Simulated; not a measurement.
`BC(F)BC` and `BC(F)Br` differ in one atom or group.

PBE0-D4/def2-TZVP geometries, multiplicity 1. Each molecule was computed in one conformer, which needn't be the lowest.

Scalar relativity is left out up to krypton.

| property | `BC(F)BC` |
| --- | --- |
| size of the dipole moment (PBE/def2-TZVPP) / D | 2.14 |
| HOMO energy (PBE/def2-TZVPP) / eV | -7.00 |
| HOMO–LUMO gap (PBE0/def2-TZVPP) / eV | 6.74 |
| size of the dipole moment (B3LYP/def2-TZVPP) / D | 2.23 |
| HOMO energy (ωB97M-V/def2-TZVPP) / eV | -10.86 |
| LUMO energy (B3LYP/def2-TZVPP) / eV | -2.02 |

Q: Give the same properties after the change, and the shifts. (An estimate is asked.)

A: The calculation gave: 
| property | `BC(F)Br` | shift |
| --- | --- | --- |
| size of the dipole moment (PBE/def2-TZVPP) / D | 1.26 | -0.88 |
| HOMO energy (PBE/def2-TZVPP) / eV | -7.35 | -0.35 |
| HOMO–LUMO gap (PBE0/def2-TZVPP) / eV | 7.32 | 0.58 |
| size of the dipole moment (B3LYP/def2-TZVPP) / D | 1.28 | -0.95 |
| HOMO energy (ωB97M-V/def2-TZVPP) / eV | -10.95 | -0.09 |
| LUMO energy (B3LYP/def2-TZVPP) / eV | -1.66 | 0.36 |

With PBE0 the HOMO falls by 0.17 eV and the LUMO rises by 0.40 eV, so the gap widens by about 0.57 eV. PBE moves the HOMO by -0.35 eV and ωB97M-V by -0.09 eV. Dipoles are sizes alone; their direction can turn.

B3LYP here is the variant with VWN-RPA as its local correlation; programs differ in this.

Spin–orbit coupling is left out; it splits and shifts lone-pair levels of the heavy atoms by tenths of an eV.

Positive LUMOs are unbound, so they and the gaps depend on the basis.

Wall-clock times of runs on species here (7 to 12 atoms): PBE0-D4/def2-TZVPP single point (2 runs), 2.9 to 3.5 s each on 2 to 4 threads; B97M-V/def2-TZVPP single point, 11 s on 2 threads; wB97M-V/def2-TZVPP single point (2 runs), 13 to 14 s each on 2 to 4 threads; PBE0-D4/def2-TZVP relaxation (2 runs), 34 to 39 s each on 2 to 4 threads; PBE0-D4/def2-TZVP vibrational analysis, 2 min on 2 threads. The processor was Arm Neoverse V1. The hosts were shared with other jobs. The program was a development build.
